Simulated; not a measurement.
Compare A (`O=CB[SiH2]F`) with its isomer B (`F[SiH]1BCO1`).

Program: an electronic-structure code. Geometries: PBE0-D4/def2-TZVP. ΔE: electronic, gas phase. CBS: MP2 limit from def2 TZ/QZ plus the TZ coupled-cluster correction, frozen cores. Functionals use def2-TZVPP. B3LYP here is the variant with VWN-RPA as its local correlation; programs differ in this. One conformer a species, not always the lowest. Close contacts that the SMILES don't draw, and that count in the energies: B···O 1.95 Å in `O=CB[SiH2]F`.

A:

```xyz
9

O     0.510    1.968   -0.176
C     1.295    1.107    0.207
B     0.133    0.290    0.752
Si   -0.856   -0.998   -0.418
F    -0.128   -1.149   -1.846
H     2.382    1.185    0.067
H    -0.208    0.514    1.876
H    -0.873   -2.344    0.218
H    -2.256   -0.574   -0.680
```

B:

Z-matrix (Å, degrees):
```
Si
B 1 2.014
C 1 2.351 2 41.3
F 1 1.598 2 117.6 3 108.2
O 1 1.662 2 79.2 3 -1.5
H 1 1.484 2 127.0 3 -112.3
H 2 1.189 1 148.9 3 179.3
H 3 1.099 1 127.6 2 -96.9
H 3 1.099 1 124.6 2 98.3
```

(1) Which isomer does CCSD(T)/CBS put lower? Give the gap. (An estimate is asked.)

(2) Give E(B) − E(A) in kcal/mol with LDA (SPW92), B2PLYP, CCSD/def2-TZVPP, MP2/def2-TZVPP, CCSD(T)/def2-TZVPP, PBE0-D4, B3LYP-D4. (Estimate.)

(3) Does the order hold for the free energy at 298.15 K (harmonic terms from PBE0-D4)? (Best estimate.)

Largest T1 diagnostic: 0.019.

Answers

(1) Computed: B, by 25.1 kcal/mol.

(2) The program gave: LDA (SPW92) -25.3, B2PLYP -22.2, CCSD/def2-TZVPP -25.2, MP2/def2-TZVPP -25.2, CCSD(T)/def2-TZVPP -23.5, PBE0-D4 -24.7, B3LYP-D4 -21.4. None reverses the order clearly.

(3) The calculation gave: Yes: G(B) − G(A) = -20.9 kcal/mol, for one conformer each.

From BLYP to BHLYP (50 % exact exchange), in def2-TZVPP and without D4, E(B) − E(A) moves by −10.0 kcal/mol. In def2-TZVPP, CCSD(T) changes the Hartree–Fock value by +2.7 kcal/mol (the triples alone add +1.7 kcal/mol) and MP2 changes it by +1.0 kcal/mol.

Wall times of runs on species here (9 atoms): PBE0-D4/def2-TZVPP single point (2 runs), 2.6 to 4.1 s each; B3LYP-D4/def2-TZVPP single point (2 runs), 3.6 to 6.5 s each; PBE0-D4/def2-TZVP relaxation (2 runs), 25 to 73 s each; CCSD(T)/def2-TZVPP single point (2 runs), 43 s to 2.9 min each; PBE0-D4/def2-TZVP vibrational analysis (2 runs), 1.7 to 3.3 min each. They ran on 2 threads of Arm Neoverse V1 or Intel Xeon 6975P-C. The hosts were shared with other jobs. The program was a development build.
